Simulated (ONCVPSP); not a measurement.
# Al ONCV: all-electron and pseudo phase curves

ONCVPSP 4.0.1 input, shortened (lines: element, Z, core and valence counts, functional; n l f; lmax; l rc ep ncon nbas qcut; lloc lpopt rc5 dvloc0; l nproj debl; icmod fcfact rcfact), PBE, non-relativistic:

```
  Al 13.00    3    2        4      upf
    1    0    2.00
    2    0    2.00
    2    1    6.00
    3    0    2.00
    3    1    1.00
    2
    0    2.20    0.00    4    8    2.70
    1    1.90    0.00    4    7    4.30
    2    2.00    0.08    4    7    4.20
    4    5    1.30    6.00
    0    2    0.50
    1    1    0.70
    2    2    4.00
    3    1.75    1.55
```

The phase is arctan(r·R′/R) of the radial function R(r), unwrapped; energies in Ha, scanned from -2 to 5 Ha. A pole is an energy at which the radial function vanishes at the test radius. The pseudo phase is shifted by a multiple of π to meet the all-electron one at the reference energy, and phase errors are pseudo minus all-electron; the curves can meet again beyond the range given. Levels narrower than the energy grid can be missing from the lists of poles.

| channel | radius (bohr) | reference energy (Ha) | poles, all-electron | poles, pseudo | unbroken range about the reference energy with phases within 0.05 rad | phase error 1 Ha above the reference energy (rad) |
| --- | --- | --- | --- | --- | --- | --- |
| s | 2.24 | -0.28 | 0.90 | 0.90 | below 2.4 | -0.000 |
| p | 1.93 | -0.10 | 2.17 | 1.93 | below 2.3 | -0.019 |
| d | 2.03 | 0.08 | 1.97 | 1.97 | the whole range | +0.001 |

Phases in the s channel:

| E (Ha) | all-electron | pseudo |
| --- | --- | --- |
| -1.98 | 1.206 | 1.205 |
| -1.80 | 1.170 | 1.169 |
| -1.62 | 1.123 | 1.122 |
| -1.44 | 1.060 | 1.059 |
| -1.26 | 0.970 | 0.970 |
| -1.08 | 0.834 | 0.834 |
| -0.90 | 0.613 | 0.612 |
| -0.72 | 0.244 | 0.243 |
| -0.54 | -0.273 | -0.273 |
| -0.36 | -0.740 | -0.740 |
| -0.18 | -1.039 | -1.039 |
| 0.00 | -1.220 | -1.220 |
| 0.18 | -1.336 | -1.336 |
| 0.36 | -1.418 | -1.418 |
| 0.54 | -1.479 | -1.479 |
| 0.72 | -1.529 | -1.529 |
| 0.90 | -1.571 | -1.571 |
| 1.08 | -1.610 | -1.610 |
| 1.26 | -1.647 | -1.648 |
| 1.44 | -1.685 | -1.687 |
| 1.62 | -1.728 | -1.730 |
| 1.80 | -1.777 | -1.781 |
| 1.98 | -1.839 | -1.848 |
| 2.16 | -1.923 | -1.942 |
| 2.34 | -2.051 | -2.092 |
| 2.52 | -2.268 | -2.367 |
| 2.70 | -2.672 | -2.903 |
| 2.88 | -3.303 | -3.599 |
| 3.06 | -3.837 | -4.038 |
| 3.24 | -4.131 | -4.260 |
| 3.42 | -4.293 | -4.385 |
| 3.60 | -4.393 | -4.464 |
| 3.78 | -4.459 | -4.520 |
| 3.96 | -4.507 | -4.561 |
| 4.14 | -4.544 | -4.594 |
| 4.32 | -4.573 | -4.621 |
| 4.50 | -4.597 | -4.645 |
| 4.68 | -4.617 | -4.666 |
| 4.86 | -4.635 | -4.686 |

Run time: the ONCVPSP run behind this took 3.3 s on one thread (processor not recorded).
